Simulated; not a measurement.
Task: These are the eigenvalues of the occupied orbitals of an atom or ion with whole-number occupations (hartree). Calculated with a radial shooting solver on a logarithmic mesh with Libxc functionals: Dirac Kohn-Sham, LB94 model potential, spin-unpolarised, spherical densities, finite nucleus; Fermi nuclear charge, rms radius of each element as measured or else 0.836 A^(1/3) + 0.57 fm.

orbital  eigenvalue
1s1/2     -4390.210
2s1/2     -1066.917
2p1/2     -1048.779
2p3/2     -914.9127

Which element is it, and in what charge state? The configuration may be excited. Open shells, if any, fill j = l - 1/2 first.

Result: Z = 90, thorium, charge +82: Th82+ in [He] 2s2 2p4. The list shows which subshells hold electrons but not how many an open one holds; the 1s level, -4390.2 hartree, gives Z - s = 93.7 by -(Z - s)^2/2, which with screening and relativity narrows Z to a few neighbours, and the depths of the outer levels then fix element, charge and occupations together.

Time and hardware: the run behind this needed 0.04 s of wall time on one thread (processor not recorded).
